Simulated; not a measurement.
```yaml
crystal:
  periodic: [false, false, false]
  atoms:
    - {symbol: F, position_ang: [-2.042987, -0.100225, -0.004187]}
    - {symbol: C, position_ang: [-0.772036, 0.433623, -0.064227]}
    - {symbol: N, position_ang: [0.110973, -0.007722, 0.959133]}
    - {symbol: Si, position_ang: [0.726042, -0.542750, -0.538632]}
    - {symbol: H, position_ang: [-0.867534, 1.505493, -0.241328]}
    - {symbol: H, position_ang: [0.337269, 0.518437, 1.786248]}
    - {symbol: H, position_ang: [1.890708, 0.134303, -1.159240]}
    - {symbol: H, position_ang: [0.709867, -1.998359, -0.793567]}
basis:
  gaussian: {orbitals: def2-SVPD}
total_charge: 1
magnetization: {spin_polarized: true, initial_magnetization: 1}
hamiltonian: {xc: {name: HF}}
correlation: {active_space: {window: {electrons: 3, orbitals: 2}}}
accuracy: high
```

```sh
$ dft run in.yaml --threads 2 --pin off --events-out ev --progress --plain --max-ram 4352MiB
```

(1) How does the program answer? (An estimate is asked.)

Results:

(1) Computed: The program refused the input.
```
Error: invalid value for `correlation.active_space`: it starts from restricted Hartree–Fock orbitals; set hamiltonian.xc: hf without magnetization.spin_polarized
```
